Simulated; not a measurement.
One change: `[CH3][Y]([NH2])[F]` becomes `[CH3][Y]([F])[Cl]`.

PBE0-D4/def2-TZVP geometries, multiplicity 1. Each molecule was computed in one conformer, which needn't be the lowest.

Elements past krypton have def2 core potentials.

```csv
property,`[CH3][Y]([NH2])[F]`
HOMO energy (B3LYP/def2-TZVPP) / eV,-6.38
LUMO energy (B3LYP/def2-TZVPP) / eV,-2.06
size of the dipole moment (B3LYP/def2-TZVPP) / D,1.94
HOMO–LUMO gap (ωB97M-V/def2-TZVPP) / eV,8.48
size of the dipole moment (ωB97M-V/def2-TZVPP) / D,1.88
HOMO–LUMO gap (B3LYP/def2-TZVPP) / eV,4.33
```

(1) What does the change do to each property? (Best estimate.)

Results:

(1) Computed: 
| property | `[CH3][Y]([F])[Cl]` | shift |
| --- | --- | --- |
| HOMO energy (B3LYP/def2-TZVPP) / eV | -6.93 | -0.55 |
| LUMO energy (B3LYP/def2-TZVPP) / eV | -2.69 | -0.63 |
| size of the dipole moment (B3LYP/def2-TZVPP) / D | 2.47 | 0.53 |
| HOMO–LUMO gap (ωB97M-V/def2-TZVPP) / eV | 8.38 | -0.10 |
| size of the dipole moment (ωB97M-V/def2-TZVPP) / D | 2.49 | 0.61 |
| HOMO–LUMO gap (B3LYP/def2-TZVPP) / eV | 4.24 | -0.09 |

With PBE0 the HOMO falls by 0.55 eV and the LUMO falls by 0.63 eV, so the gap narrows by about 0.08 eV. PBE moves the HOMO by -0.55 eV and ωB97M-V by -0.53 eV. Dipoles are sizes alone; their direction can turn.

B3LYP here is the variant with VWN-RPA as its local correlation; programs differ in this.

Wall times of runs on species here (7 to 9 atoms): PBE0-D4/def2-TZVPP single point (2 runs), 2.1 to 5.5 s each; B97M-V/def2-TZVPP single point (2 runs), 8 to 14 s each; PBE0-D4/def2-TZVP relaxation (2 runs), 45 to 49 s each; PBE0-D4/def2-TZVP vibrational analysis (2 runs), 75 to 95 s each. They ran on 2 to 4 threads of AMD EPYC 7R13 or Arm Neoverse V1. The hosts were shared with other jobs. The program was a development build.
